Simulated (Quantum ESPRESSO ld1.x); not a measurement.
Results of a calculation; reference values are marked as such.
Species: Np LXVIII. Configuration: [Ar] 3d8. Level of theory: Dirac Kohn-Sham, LDA (Slater exchange, Perdew-Zunger correlation), spin-unpolarised, spherical densities, point nucleus; open shells are shared between the two j in proportion to 2j + 1 (ld1.x of Quantum ESPRESSO 7.5).

Radial electron density D(r) = 4 pi r^2 rho(r):

r (bohr)  D(r) (e/bohr)
0.001749          48.26
0.001972          55.20
0.002224          62.81
0.002507          71.03
0.002804          79.20
0.003162          88.36
0.003565          97.76
0.004019          107.1
0.004496          115.6
0.005069          124.1
0.005715          131.5
0.006444          137.5
0.007208          141.4
0.008127          143.6
0.009163          143.5
0.01033           141.3
0.01156           137.8
0.01303           133.0
0.01469           128.3
0.01656           124.9
0.01853           124.0
0.02089           126.4
0.02355           132.7
0.02655           142.3
0.0297            152.9
0.03349           163.5
0.03776           170.6
0.04257           171.7
0.04762           166.3
0.05369           154.5
0.06053           139.9
0.06825           126.9
0.07634           120.2
0.08607           120.5
0.09704           126.9
0.1094            133.9
0.1224            135.3
0.138             126.4
0.1556            106.5
0.1754            79.40
0.1962            53.42
0.2212            30.22
0.2494            14.48
0.2812            5.779
0.3146            2.041
0.3547           0.5379
0.3999           0.1103
0.4509          0.01707
0.5043         0.002254
0.5686        0.0001834

D(r) has 3 maxima, at r = 0.00859, 0.0409, 0.119 bohr, and minima at 0.0182, 0.0807 bohr, inside which lie 2.11, 11.19 electrons.

Timing: the calculation behind this needed 0.84 s of wall time on one thread (processor not recorded).
